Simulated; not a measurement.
Question: Isoelectronic series with 15 electrons, all held in the configuration [Ne] 3s2 3p3, which need not be the ground one along the series. All-electron calculation, Dirac Kohn-Sham, PBE, spin-unpolarised, spherical densities, point nucleus; open shells are shared between the two j in proportion to 2j + 1. Program: a radial shooting solver on a logarithmic mesh with Libxc functionals. Total energies (hartree) and mean radii <r> (bohr):

ion    E (hartree)   3p3/2    3p1/2
P       -341.90278   2.376    2.366
Ca5+    -672.07878   1.122    1.117
Mn10+  -1119.19872  0.7610   0.7559
Zn15+  -1684.71798  0.5789   0.5734
Zr25+  -3180.02933  0.3924   0.3858
Rh30+  -4115.83056  0.3379   0.3307
Sn35+  -5182.16169  0.2965   0.2886
Cs40+   -6383.8095  0.2639   0.2554
Nd45+   -7726.4899  0.2377   0.2284
Tb50+   -9217.0299  0.2160   0.2060
Yb55+  -10863.6103  0.1978   0.1870
Re60+  -12676.0919  0.1823   0.1706
Hg65+  -14666.4632  0.1689   0.1563
At70+  -16849.4685  0.1571   0.1436
Th75+  -19243.5145  0.1468   0.1323
Am80+  -21872.0188  0.1377   0.1221
Fm85+  -24765.5033  0.1295   0.1127
Db90+  -27965.0008  0.1221   0.1040
Ds95+  -31527.9614  0.1154  0.09584

Estimate the row of Br20+.

Answer: E (hartree) -2370.76183; 3p3/2 0.4677; 3p1/2 0.4617.

Run times: 20 timed runs behind this took 0.06 to 3.8 s of wall time each (median 0.06 s), on one thread of Intel Xeon Platinum 8375C. The hosts were shared, so the times are rough.
